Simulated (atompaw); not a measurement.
**PBE PAW (atompaw) dataset for P (Z = 15), scalar-relativistic all-electron reference.**

phosphorus (P), PAW, made with atompaw 4.2.0.5 (PBE, scalar-relativistic). Core [Ne], reference 3s2 3p3. Waves: 3s (bound): rc 1.15 bohr; 3s channel at 0.45 Ry: rc 2.15 bohr; 3p (bound): rc 2.15 bohr; 3p channel at 2.7 Ry: rc 2.15 bohr. Local part: bessel scheme, radius 1.65 bohr. Core correction: smooth core density matched at 1.45 bohr. Augmentation charge: besselshape compensation charge, radius 2.10 bohr; PAW radius 2.15 bohr; waves and projectors: custom rrkj gramschmidtortho.

All-electron outer shells of the reference configuration (PBE, scalar-relativistic, ld1.x):

```csv
shell,level (eV),outermost node (bohr),outermost maximum (bohr)
2s,-173.99,0.14,0.42
2p,-124.49,–,0.36
3s,-13.97,0.65,1.58
3p,-5.51,0.64,1.83
```

(1) Is a potential produced?

## Answers

(1) No. atompaw 4.2.0.5 stopped with "atompaw: The overlap operator has at least one negative eigenvalue!": the overlap operator built from these waves and projectors is not positive definite.

Run time: the atompaw run behind this lasted 2.3 s of wall time on one thread (processor not recorded).
